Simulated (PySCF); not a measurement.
C6H7N, SMILES c1ccccc1N (GFN2-xTB optimised geometry):

```
14

N     -1.414    -1.853     0.074
C     -0.711    -0.666     0.000
C     -1.382     0.557    -0.004
C     -0.675     1.743    -0.004
C      0.710     1.735    -0.003
C      1.383     0.525     0.000
C      0.684    -0.666     0.000
H     -0.920    -2.682    -0.214
H     -2.378    -1.819    -0.217
H     -2.463     0.567    -0.005
H     -1.210     2.682    -0.008
H      1.260     2.664    -0.005
H      2.463     0.507    -0.001
H      1.212    -1.609     0.001
```

Level of theory: B3LYP/def2-TZVP (PySCF).

### Question
What are the frontier orbital energies and the dipole moment?

### Answer
HOMO-2 -8.60 eV, HOMO-1 -6.90 eV, HOMO -5.66 eV, LUMO -0.20 eV, LUMO+1 0.25 eV; dipole moment 1.72 D.

On the same geometry PBE/def2-TZVP in PySCF gives HOMO-2 -7.50 eV, HOMO-1 -6.09 eV, HOMO -4.84 eV, LUMO -0.89 eV, LUMO+1 -0.44 eV; dipole moment 1.83 D.

Meta-Löwdin charges at B3LYP/def2-TZVP: N1 -0.45, C2 0.13, C3 -0.17, C4 -0.10, C5 -0.15, C6 -0.10, C7 -0.17, H8 0.23, H9 0.23, H10 0.11, H11 0.12, H12 0.11, H13 0.12, H14 0.11.
